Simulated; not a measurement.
Reaction (redistribution): `N[CH]([SiH3])[GeH3]` + `N[SiH2]C[SiH2]Cl` → `N[SiH2][CH2][GeH3]` + `NC([SiH3])[SiH2]Cl`

Program: an electronic-structure code. Geometries: PBE0-D4/def2-TZVP. ΔE: electronic, gas phase. CBS: MP2 limit from def2 TZ/QZ plus the TZ coupled-cluster correction, frozen cores. Functionals use def2-TZVPP. B3LYP here is the variant with VWN-RPA as its local correlation; programs differ in this. For Ge outer-core shells are correlated without core-valence functions, which leaves a few kJ/mol of doubt a bond. Scalar relativity is left out up to krypton. One conformer a species, not always the lowest.

`N[CH]([SiH3])[GeH3]`:

```xyz
13

N     0.167   -1.627   -0.174
C    -0.288   -0.322    0.299
Si    1.146    0.595    1.094
Ge   -0.973    0.697   -1.244
H    -0.584   -2.157   -0.599
H     0.544   -2.187    0.581
H    -1.111   -0.358    1.032
H     2.194    0.920    0.093
H     1.753   -0.260    2.155
H     0.652    1.852    1.719
H    -2.001   -0.187   -1.979
H     0.168    1.048   -2.211
H    -1.668    1.984   -0.767
```

`N[SiH2]C[SiH2]Cl`:

Z-matrix (Å, degrees):
```
Si
C 1 1.873
N 1 1.721 2 109.5
H 1 1.484 2 111.5 3 117.1
H 1 1.495 2 106.8 3 -124.8
Si 2 1.855 1 115.7 3 172.3
H 2 1.098 1 108.2 3 52.9
H 2 1.095 1 109.0 3 -63.3
H 3 1.008 1 120.7 2 -62.3
H 3 1.007 1 119.0 2 154.9
Cl 6 2.063 2 110.0 1 53.8
H 6 1.484 2 112.0 1 172.5
H 6 1.483 2 111.1 1 -64.8
```

`N[SiH2][CH2][GeH3]`:

Cartesian coordinates in Å:
```
N -0.482 -1.200 1.620
Si 0.362 0.264 1.313
C 0.900 0.543 -0.457
Ge -0.532 0.236 -1.755
H -1.450 -1.309 1.367
H -0.006 -2.087 1.638
H -0.553 1.377 1.686
H 1.565 0.272 2.189
H 1.735 -0.116 -0.714
H 1.254 1.574 -0.567
H -1.836 0.903 -1.274
H -0.166 0.816 -3.133
H -0.792 -1.273 -1.912
```

`NC([SiH3])[SiH2]Cl`:

```xyz
13

N    -0.784   -0.398    1.433
C    -0.386   -0.433    0.019
Si   -0.737    1.182   -0.902
Si    1.381   -1.030   -0.105
Cl    2.584    0.276    0.949
H    -0.197    0.243    1.953
H    -1.741   -0.082    1.539
H    -0.952   -1.230   -0.486
H    -0.413    1.092   -2.352
H     0.042    2.289   -0.287
H    -2.187    1.488   -0.747
H     1.836   -1.028   -1.517
H     1.555   -2.369    0.503
```

**Question.** Is it downhill or uphill in electronic energy at CCSD(T)/CBS, and by how much? (Best estimate.)

**Answer.** The calculation gave: Uphill: ΔE = +1.2 kcal/mol.

**Question.** What do these levels give: r2SCAN, B3LYP, HF/def2-TZVPP, MP2/def2-TZVPP, MP2/def2-QZVPP, MP2/CBS(def2)? (An estimate is asked.)

**Answer.** Computed: r2SCAN 0.8, B3LYP 1.1, HF/def2-TZVPP 1.5, MP2/def2-TZVPP 1.1, MP2/def2-QZVPP 1.3, MP2/CBS(def2) 1.3 kcal/mol.

Largest T1 diagnostic among the species: 0.011.

Wall times of runs on species here (13 atoms): PBE0-D4/def2-TZVPP single point (4 runs), 3.4 to 6 s each; MP2/def2-QZVPP single point (4 runs), 32 to 45 s each; PBE0-D4/def2-TZVP relaxation (4 runs), 29 to 55 s each; CCSD(T)/def2-TZVPP single point (4 runs), 2.9 to 15 min each. They ran on 4 threads of various Arm Neoverse and Intel Xeon processors. The hosts were shared, so the times are rough. The program was a development build.
